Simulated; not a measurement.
One change: `N[SiH2]F` becomes `C[SiH2]N[SiH2]F`.

PBE0-D4/def2-TZVP geometries, multiplicity 1. Each molecule was computed in one conformer, which needn't be the lowest.

```json
{"property": "HOMO energy (B3LYP/def2-TZVPP) / eV", "`N[SiH2]F`": "-7.89"}
{"property": "LUMO energy (PBE0/def2-TZVPP) / eV", "`N[SiH2]F`": "0.56"}
{"property": "HOMO energy (PBE/def2-TZVPP) / eV", "`N[SiH2]F`": "-6.66"}
{"property": "HOMO–LUMO gap (PBE0/def2-TZVPP) / eV", "`N[SiH2]F`": "8.72"}
{"property": "HOMO–LUMO gap (B3LYP/def2-TZVPP) / eV", "`N[SiH2]F`": "8.13"}
{"property": "HOMO–LUMO gap (ωB97M-V/def2-TZVPP) / eV", "`N[SiH2]F`": "12.61"}
```

(1) What does the change do to each property? (Best estimate.)

## Answers

(1) The calculation gave: 
```json
{"property": "HOMO energy (B3LYP/def2-TZVPP) / eV", "`C[SiH2]N[SiH2]F`": "-7.70", "shift": "0.19"}
{"property": "LUMO energy (PBE0/def2-TZVPP) / eV", "`C[SiH2]N[SiH2]F`": "0.34", "shift": "-0.22"}
{"property": "HOMO energy (PBE/def2-TZVPP) / eV", "`C[SiH2]N[SiH2]F`": "-6.58", "shift": "0.08"}
{"property": "HOMO–LUMO gap (PBE0/def2-TZVPP) / eV", "`C[SiH2]N[SiH2]F`": "8.27", "shift": "-0.45"}
{"property": "HOMO–LUMO gap (B3LYP/def2-TZVPP) / eV", "`C[SiH2]N[SiH2]F`": "7.79", "shift": "-0.34"}
{"property": "HOMO–LUMO gap (ωB97M-V/def2-TZVPP) / eV", "`C[SiH2]N[SiH2]F`": "12.13", "shift": "-0.48"}
```

With PBE0 the HOMO rises by 0.22 eV and the LUMO falls by 0.22 eV, so the gap narrows by about 0.44 eV. PBE moves the HOMO by 0.08 eV and ωB97M-V by 0.35 eV.

B3LYP here is the variant with VWN-RPA as its local correlation; programs differ in this.

Positive LUMOs are unbound, so they and the gaps depend on the basis.

Wall-clock times of runs on species here (7 to 13 atoms): PBE0-D4/def2-TZVPP single point (2 runs), 1.8 to 3.9 s each on 2 to 4 threads; B97M-V/def2-TZVPP single point, 5.5 s on 2 threads; wB97M-V/def2-TZVPP single point (2 runs), 6.5 to 16 s each on 2 to 4 threads; PBE0-D4/def2-TZVP relaxation (2 runs), 12 to 47 s each on 2 to 4 threads; PBE0-D4/def2-TZVP vibrational analysis, 43 s on 2 threads. The processor was Arm Neoverse V1 (where recorded). Some hosts were shared, and the program was a development build.
